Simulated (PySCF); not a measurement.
Symmetry of computed structures. Method used: CAM-B3LYP/def2-SVPD in PySCF (dipole) on a GFN2-xTB geometry, gas phase. The symmetry is that of the one conformer found, every atom within 0.08 Å of its image; none is proved a minimum here.

(1) What symmetry has `[CH3:1][Si:2]1([CH3:3])[CH2:4][O:5][SiH2:6][O:7]1`?

(2) `[Cl:1][c:2]1[n:3][cH:4][cH:5][n:6][n:7]1`: symmetry, top, dipole?

(3) What symmetry has `[CH3:1][CH2:2]/[C:3]([C:4]#[N:5])=[CH:6]/[F:7]` with C1–C2–C3–C4 -67°?

(4) `[CH2:1]=[CH:2][n:3]1[n:4][n:5][cH:6][c:7]1[Cl:8]` with C1–C2–N3–N4 0°: symmetry, top, dipole?

## Answers

(1) Cs; near-prolate asymmetric top; symmetry number 1; 2 operations, which sort the 17 atoms into 11 sets; dipole 1.62 D, in the ab plane, which is the mirror; A, B, C = 2846, 1328, 1320 MHz; heavy atoms equivalent by symmetry: C1/C3.

(2) Cs; asymmetric top; symmetry number 1; 2 operations, which sort the 9 atoms into 9 sets; dipole 3.43 D, in the ab plane, which is the mirror; A, B, C = 6330, 1753, 1373 MHz; heavy atoms equivalent by symmetry: none.

(3) C1; asymmetric top; symmetry number 1; this conformer is chiral (no improper operation); dipole 4.82 D; A, B, C = 3425, 2091, 1415 MHz.

(4) Cs; asymmetric top; symmetry number 1; 2 operations, which sort the 12 atoms into 12 sets; dipole 3.17 D, in the ab plane, which is the mirror; A, B, C = 2492, 1724, 1019 MHz; heavy atoms equivalent by symmetry: none.

Run times: 4 timed runs behind this (TDDFT CAM-B3LYP/def2-SVPD; inputs of 9 to 17 atoms) took 33 s to 2.9 min of wall time each, on one thread of various Arm Neoverse and Intel Xeon processors. The hosts were shared, so the times are rough.
